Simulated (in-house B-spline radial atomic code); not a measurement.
## Binding energies in Hs⁸⁹⁺

NIST's tabulated ground configuration is [Ar] 3d1; each binding energy is the energy of the ion with one electron taken from that subshell, relaxed, less that of the parent. Computed with a radial B-spline atomic code at the basis-set limit: Dirac-Hartree-Fock, average of configuration, Fermi nucleus of rms radius 5.96664 fm. Energies include first-order Breit, QED and recoil terms.

```csv
subshell,X-ray name,binding energy (eV),-ε (eV),relaxation (eV)
1s,K,181760,183131.3,52.4
2s,L1,43224.3,43439.7,12.2
2p1/2,L2,42247.2,42470.5,17.2
2p3/2,L3,33403.4,33509.1,10.6
3s,M1,16796.5,16848.9,1.6
3p1/2,M2,16393.2,16446.9,2.2
3p3/2,M3,14016.8,14042.8,1.3
3d,"M4,5",13326.9,13340.9,1.7
```

Relaxation = -ε minus the binding energy without Breit, QED and recoil terms.

Emission lines follow as differences of binding energies, with λ = 12398.42 eV·Å / E:

| line | holes | energy (eV) | wavelength (Å) |
| --- | --- | --- | --- |
| K-L3 | 1s → 2p3/2 | 148356.4 | 0.083572 |
| K-L2 | 1s → 2p1/2 | 139512.6 | 0.08887 |
| K-M3 | 1s → 3p3/2 | 167743.0 | 0.073913 |
| L1-M3 | 2s → 3p3/2 | 29207.5 | 0.42449 |
| L3-M1 | 2p3/2 → 3s | 16606.9 | 0.74658 |

Problem. What screening constant σ does Moseley's law, E = (3/4)·13.6057 eV·(Z - σ)², need for K-L3?

Solution. σ = -12.58.

Moseley's non-relativistic formula needs a falling, then negative, screening constant for heavy elements, because relativity binds the 1s electron more strongly than the formula allows.

Problem. What does it cost to remove two 2s electrons?

Solution. 87020 eV, which is 571.7 eV more than the two single binding energies together.

Problem. What does it cost to remove both a 3s and a 3d electron?

Solution. 30339 eV, which is 215.5 eV more than the two single binding energies together.

Problem. What does it cost to remove both a 1s and a 2p1/2 electron?

Solution. 225070 eV, which is 1063 eV more than the two single binding energies together.

Run times: 13 timed runs behind this needed 0.16 to 0.48 s of wall time each (median 0.28 s), on one thread (processor not recorded).
